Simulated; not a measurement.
Values are calculated unless marked as measured or tabulated.
Q: These are the eigenvalues of the occupied orbitals of an atom or ion with whole-number occupations (hartree). Level of theory: Dirac Kohn-Sham, PW91, spin-unpolarised, spherical densities, finite nucleus; Fermi nuclear charge, rms radius of each element as measured or else 0.836 A^(1/3) + 0.57 fm (a radial shooting solver on a logarithmic mesh with Libxc functionals).

orbital  eigenvalue
1s1/2     -8142.413
2s1/2     -1700.587
2p1/2     -1668.233
2p3/2     -1125.169
3s1/2     -461.8074
3p1/2     -443.7115
3p3/2     -311.1642
3d3/2     -280.5640
3d5/2     -259.6253
4s1/2     -135.9219
4p1/2     -126.5276
4p3/2     -88.08399
4d3/2     -73.00795
4d5/2     -67.20733
4f5/2     -47.51462
4f7/2     -45.77873
5s1/2     -37.54495
5p1/2     -33.14167
5p3/2     -21.69684
5d3/2     -15.16477
5d5/2     -13.61643
6s1/2      -8.02035
6p1/2      -6.28692
5f5/2      -5.77536
5f7/2      -5.41540
6p3/2      -3.55099
6d3/2      -1.44106
6d5/2      -1.18548
7s1/2      -0.99367
7p1/2      -0.53974
7p3/2      -0.20382

Which element is it, and in what charge state? The configuration may be excited. Open shells, if any, fill j = l - 1/2 first.

A: Z = 118, oganesson, charge 0: Og in [Rn] 5f14 6d10 7s2 7p6. The list shows which subshells hold electrons but not how many an open one holds; the 1s level, -8142.4 hartree, gives Z - s = 127.6 by -(Z - s)^2/2, which with screening and relativity narrows Z to a few neighbours, and the depths of the outer levels then fix element, charge and occupations together.

Time and hardware: the calculation behind this needed 0.23 s of wall time on one thread (processor not recorded).
